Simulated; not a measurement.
`C[O][SnH]([SH])[Cl]` + HCl → `[SH][SnH]([Cl])[Cl]` + CH₃OH at 700 K and 1 bar (ligand exchange at the Sn–O bond).

Calculated with an electronic-structure code (gas phase, PBE0-D4/def2-TZVP geometries, no zero-point term in ΔE). CCSD(T)/CBS is the MP2 limit (def2-TZVPP, def2-QZVPP) plus CCSD(T) − MP2 in def2-TZVPP, frozen cores. This one scheme is used for every species. def2 core potentials past Kr. For Sn outer-core shells are correlated without core-valence functions, which leaves a few kJ/mol of doubt a bond. One conformer a species, not always the lowest.

| species | CCSD(T)/CBS energy (Eh) | H − E (kJ/mol) | S (J/(mol·K)) |
| --- | --- | --- | --- |
| `C[O][SnH]([SH])[Cl]` | -1187.88866 | 240.8 | 532.4 |
| HCl | -460.38127 | 38.4 | 211.8 |
| `[SH][SnH]([Cl])[Cl]` | -1532.67433 | 113.2 | 469.6 |
| CH₃OH | -115.61712 | 170.8 | 288.5 |

H − E and S are ideal-gas, rigid-rotor, harmonic terms from PBE0-D4/def2-TZVP, for one conformer and one mirror image of each species. 1 Eh = 2625.50 kJ/mol, R = 8.31446 J/(mol·K).

Question: By hand: ΔE, ΔH, ΔS and ΔG.

Answer: ΔE = (-1532.67433) + (-115.61712) − (-1187.88866) − (-460.38127) = -0.02152 Eh = -56.5 kJ/mol. Δ(H − E) = 113.2 + 170.8 − 240.8 − 38.4 = 4.8, so ΔH = -51.7 kJ/mol. ΔS = 469.6 + 288.5 − 532.4 − 211.8 = 13.9 J/(mol·K). ΔG = -51.7 − 700 × (13.9)/1000 = -61.4 kJ/mol.

Question: By hand: the equilibrium constant, and the temperature at which ΔG would vanish if ΔH and ΔS stayed fixed.

Answer: log₁₀ K = −ΔG/(RT ln 10) = 4.6. ΔH and −TΔS have one sign here, so there is no such temperature.

The number of gas molecules stays the same, so ΔS is small and ΔH decides. A doubt of 5 kJ/mol in ΔE shifts log₁₀ K by 0.4 here. Other conformers and mirror images would add mixing entropy, several J/(mol·K) or more a flexible species. Modes under 60 cm⁻¹, often nearly free rotors, make the harmonic entropy too high. These are equilibria of isolated gas molecules and say nothing of rates. Largest T1 diagnostic: 0.013 (customary marks: 0.02 for closed shells, 0.045 for open ones).

Wall times of runs on species here (2 to 10 atoms): PBE0-D4/def2-TZVPP single point (4 runs), 0.2 to 12 s each on 2 to 4 threads; CCSD(T)/def2-QZVPP single point (3 runs), 0.95 to 87 s each on 2 threads, plus one NVIDIA H100 GPU for one of the runs; MP2/def2-QZVPP single point, 18 s on 4 threads; PBE0-D4/def2-TZVP vibrational analysis (4 runs), 1.5 s to 2.4 min each on 2 to 4 threads, plus one NVIDIA H100 GPU for one of the runs. The processor was AMD EPYC 7R13 (where recorded). Some hosts and some GPUs were shared, so the times are rough. The program was a development build.
